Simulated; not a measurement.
The numbers below are computed, except where a source is named.
Rb V, configuration [Ar] 3d9.75 4s2 4p3 4f0.25 (fractional occupations, a model configuration).

Level of theory: Dirac Kohn-Sham, PBE, spin-unpolarised, spherical densities, finite nucleus; open shells fill j = l - 1/2 first; Fermi nuclear charge, rms radius 4.2036 fm (a radial shooting solver on a logarithmic mesh with Libxc functionals).

Energy parts (eV):
total: -80969.276
kinetic: 83284.901
electron-nucleus: -193646.490
Hartree: 32084.124
exchange-correlation: -2691.811

Orbitals (lengths in bohr, moments of r in powers of bohr):
orbital,occ.,eigenvalue (eV),<r>,small-component weight
1s1/2,2,-15088.53,0.04029,1.81e-02
2s1/2,2,-2067.468,0.1775,3.61e-03
2p1/2,2,-1880.873,0.1522,3.61e-03
2p3/2,4,-1820.072,0.1563,3.51e-03
3s1/2,2,-356.0014,0.5088,9.04e-04
3p1/2,2,-289.0946,0.5093,8.52e-04
3p3/2,4,-279.8798,0.5196,8.27e-04
3d3/2,4,-162.8626,0.5168,7.13e-04
3d5/2,5.75,-161.2825,0.5204,7.06e-04
4s1/2,2,-80.8199,1.346,1.87e-04
4p1/2,2,-63.3971,1.480,1.57e-04
4p3/2,1,-62.1732,1.504,1.53e-04
4f5/2,0.25,-18.3559,3.218,2.89e-05
4f7/2,0,-18.3539,3.219,2.88e-05

The highest occupied level is 4f5/2 at -18.356 eV. The density falls to 0.001 e/bohr^3 at r = 3.24 bohr. The electron density at the nucleus is 5.497e+04 e/bohr^3. Summed over all electrons, <r^2> = 20.52 bohr^2, which gives a Langevin (diamagnetic) susceptibility term of -16.2 x 10^-6 cm^3/mol.

The run behind this needed 0.1 s (wall time) on one thread (processor not recorded).
